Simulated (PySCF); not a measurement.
Vertical excitations of a molecule C3H5BFNO from TDDFT-PBE/def2-SVPD (PySCF 2.14.0), as energy in eV (oscillator strength): 3.25 (0.008), 4.13 (0.007), 5.33 (0.024), 5.52 (0.025), 5.83 (0.007), 6.02 (0.016), 6.23 (0.033), 6.29 (0.008), 6.60 (0.012), 6.66 (0.006). Lowest triplet (TDA): 2.54 eV. Geometry optimised at B3LYP-D3(BJ)/def2-SVP. One conformer was computed; it need not be the lowest.

### Question
Which structure fits?
A) C/N=C/B(F)C=O
B) CN1C=COB1F
C) C#C[C@@H](F)B(N)O
D) CN1C=C(F)B1O

### Answer
D, CN1C=C(F)B1O
